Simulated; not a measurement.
Co(CCH)(CO)4 (C₆HCoO₄). The state is a singlet with charge 0. Geometry PBE-D4/def2-SVP, basis def2-TZVP.

```
run  HOMO (eV)  LUMO (eV)
  A      -6.39      -2.85
  B      -7.32      -1.54
  C      -6.02      -2.83
  D      -6.18      -2.96
  E      -9.56       0.85
  F      -9.91       0.99
```

LC-ωPBE has ω = 0.4 bohr⁻¹.

**Question.** The runs used BLYP, LC-ωPBE, PBE, PBE0, r2SCAN, ωB97X-V. Estimate which is which.

**Answer.** A r2SCAN (0 % exact exchange); B PBE0 (25 % exact exchange); C BLYP (0 % exact exchange); D PBE (0 % exact exchange); E ωB97X-V (range-separated); F LC-ωPBE (range-separated). Exact exchange lowers occupied and raises empty levels; among semilocal functionals meta-GGAs tend to open the gap a little, and such runs are hard to tell apart. The gap grows from 3.19 eV (BLYP) to 10.90 eV (LC-ωPBE).

Cost: 6 timed runs behind this (inputs of 12 atoms) took 3 to 6 s of wall time each (median 3.6 s), on one NVIDIA H100 GPU, with 2 threads of AMD EPYC 7R13. The hosts and some GPUs were shared with other jobs. The program was a development build.
